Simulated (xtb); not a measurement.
xtb input (GFN2-xTB):

```bash
xtb mol.xyz --gfn 2 --ohess tight --chrg 0 --uhf 3
```
mol.xyz:
```
3

W     -0.98016394    -0.62311332    -0.84580650
O      0.54200350    -0.15361526     0.34095341
H      0.48199997     0.81242354     0.45700666
```

End of the output:

```
optimized geometry written to: xtbopt.xyz

           -------------------------------------------------
          | TOTAL ENERGY               -6.831489510209 Eh   |
          | TOTAL ENTHALPY             -6.817606992680 Eh   |
          | TOTAL FREE ENERGY          -6.847273896718 Eh   |
          | GRADIENT NORM               0.000052457281 Eh/α |
          | HOMO-LUMO GAP               0.038886648874 eV   |
           -------------------------------------------------

------------------------------------------------------------------------
------------------------------------------------------------------------
 total:
 SCF:
 ANC optimizer:
 analytical hessian:
```
